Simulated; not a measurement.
An input meant for GeHCl3 (charge 0, singlet; atoms displaced at random, 0.03 Å in each coordinate).

```yaml
crystal:
  periodic: [false, false, false]
  atoms:
    - {symbol: Ge, position_ang: [0.061609, -0.050316, 0.314690]}
    - {symbol: H, position_ang: [-0.059571, -0.127114, 3.691083]}
    - {symbol: Cl, position_ang: [4.375802, -0.094104, -1.311711]}
    - {symbol: Cl, position_ang: [-2.233452, 3.841262, -1.313225]}
    - {symbol: Cl, position_ang: [-2.164721, -3.873259, -1.298178]}
basis:
  gaussian: {orbitals: 6-31G}
hamiltonian: {xc: {name: BLYP}, dispersion: d3bj}
scf: {lower_state_search: full}
output: {forces: true}
```

```sh
$ dft run in.yaml --threads 4 --pin off --events-out ev --progress --plain --max-ram 3916MiB
```

Shortened log:

```
Functional definition: BLYP
708 factors; integrals over basis functions are off by at most 5.0e-4 eV
mean field evaluation 1: about -94059.3598 eV, gradient 4.5e1 eV
mean field evaluation 2: about -94059.3603 eV, gradient 4.5e1 eV
mean field evaluation 4: about -93847.4544 eV, gradient 1.0e2 eV
mean field evaluation 8: about -94082.5471 eV, gradient 7.7e0 eV
mean field evaluation 16: about -94083.2087 eV, gradient 1.1e-2 eV
mean field evaluation 32: about -94068.1392 eV, gradient 3.6e1 eV
mean field evaluation 64: about -94083.2064 eV, gradient 3.3e-2 eV
mean field evaluation 96: about -94083.1955 eV, gradient 8.8e-1 eV
mean field evaluation 128: about -94072.3059 eV, gradient 3.3e1 eV
mean field evaluation 160: about -94083.1869 eV, gradient 1.3e0 eV
mean field evaluation 192: about -94083.1949 eV, gradient 2.1e-1 eV
mean field evaluation 224: about -94083.1738 eV, gradient 1.2e-1 eV
mean field evaluation 256: about -94083.1820 eV, gradient 1.1e-1 eV
mean field -94083.20869334 eV, -3457.4941475909 hartree, gradient 4.5e-8 eV, S^2 0.000000; 10 other end points of the search recorded, 0 dependent functions left out
reference -94083.20922399 eV, -3457.4941670921 hartree; 42, 42 occupied and 28, 28 virtual orbitals, 708 factors
Total energy: -94083.30581601 eV, -3457.4977167831 hartree
Atom 0 at     0.061609    -0.050316     0.314690 Å, force     0.015578    -0.061386     0.545053 eV/Å
Atom 1 at    -0.059571    -0.127114     3.691083 Å, force     0.039163     0.021989    -0.973156 eV/Å
Atom 2 at     4.375802    -0.094104    -1.311711 Å, force    -0.390203     0.004213     0.163158 eV/Å
Atom 3 at    -2.233452     3.841262    -1.313225 Å, force     0.158661    -0.268252     0.124435 eV/Å
Atom 4 at    -2.164721    -3.873259    -1.298178 Å, force     0.176802     0.303436     0.140510 eV/Å
Dipole moment:     0.031150     0.006118     0.914250 e Å
```

In this input the geometry is stretched to more than twice its size. Self-consistency was reached. The result belongs to that input, not to the species as meant.

The 6-31G sets use Cartesian d functions.

Timing: the run behind this (5 atoms in its input) needed 34 s of wall time on 4 threads of Intel Xeon at 2.5 GHz. The host was shared, so the time is rough. The program was a development build.
